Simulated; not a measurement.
C5H15BN3, charge -1, singlet, geometry from GFN2-xTB (a state made from the parent by changing its charge) (a gas-phase anion, which may not be bound at this level). Base run: the program with CAM-B3LYP/pcseg-1.

The program was given this input:
Input:
```yaml
crystal:
  periodic: [false, false, false]
  atoms:
    - {symbol: C, position_ang: [0.82234992, -1.85907293, -1.83249116]}
    - {symbol: N, position_ang: [-0.21496222, -1.14750505, -1.18903450]}
    - {symbol: B, position_ang: [-0.13302068, -0.22164444, -0.21059546]}
    - {symbol: N, position_ang: [-1.36468441, 0.51178339, 0.19941677]}
    - {symbol: C, position_ang: [-1.56335269, 0.98483549, 1.53170800]}
    - {symbol: C, position_ang: [-2.58995172, 0.23291338, -0.48128805]}
    - {symbol: N, position_ang: [1.07970432, 0.28556758, 0.58545128]}
    - {symbol: C, position_ang: [2.18278150, -0.58241049, 0.84729881]}
    - {symbol: C, position_ang: [1.49673169, 1.63431705, 0.36712916]}
    - {symbol: H, position_ang: [1.03584478, -2.83906792, -1.34910707]}
    - {symbol: H, position_ang: [0.52474368, -2.09989070, -2.87564024]}
    - {symbol: H, position_ang: [1.80908313, -1.34171669, -1.91275670]}
    - {symbol: H, position_ang: [-2.20838032, 0.30787278, 2.13306412]}
    - {symbol: H, position_ang: [-2.05584836, 1.97711490, 1.54161557]}
    - {symbol: H, position_ang: [-0.59950197, 1.06571669, 2.02799652]}
    - {symbol: H, position_ang: [-3.16287702, 1.15890243, -0.67827315]}
    - {symbol: H, position_ang: [-3.25505786, -0.44315568, 0.09234644]}
    - {symbol: H, position_ang: [-2.33124032, -0.25296230, -1.41833047]}
    - {symbol: H, position_ang: [2.98561914, -0.53444333, 0.08091698]}
    - {symbol: H, position_ang: [2.66063814, -0.32741726, 1.81588458]}
    - {symbol: H, position_ang: [1.82782067, -1.60938767, 0.89936632]}
    - {symbol: H, position_ang: [0.62523077, 2.24518958, 0.14187961]}
    - {symbol: H, position_ang: [1.99984568, 2.04879542, 1.26374127]}
    - {symbol: H, position_ang: [2.21742703, 1.74025541, -0.47470176]}
basis:
  gaussian:
    orbitals: pcseg-1.json
hamiltonian:
  xc: cam_b3lyp
total_charge: -1
```
The basis file holds pcseg-1 in the JSON format of the Basis Set Exchange.

Each row names what was changed in the base input (with any setting that the change needs).

```
change                                                            ΔE vs base (kcal/mol)
----------------------------------------------------------------  ---------------------
base                                                                              0.000
nuclear_model = gaussian                                                          0.023
accuracy = high                                                                  -0.003
lower_state_search = full                                                         0.000
forces = on                                                                      -0.003
fitting.mean_field = cc-pVTZ-JKFIT                                               -0.084
point_charge = charge:-1.0 position_ang:0.3844, -4.0376, -5.1972                  54.94
final_grid = 10, 20, 41                                                           0.000
final_grid = 4, 8, 17                                                             0.396
point_charge = charge:1.0 position_ang:-2.0591, -5.9331, 2.0431                  -51.95
final_grid = 6, 12, 29                                                            0.013
```

A gas-phase anion may not be bound at this level; its values then depend on the basis.
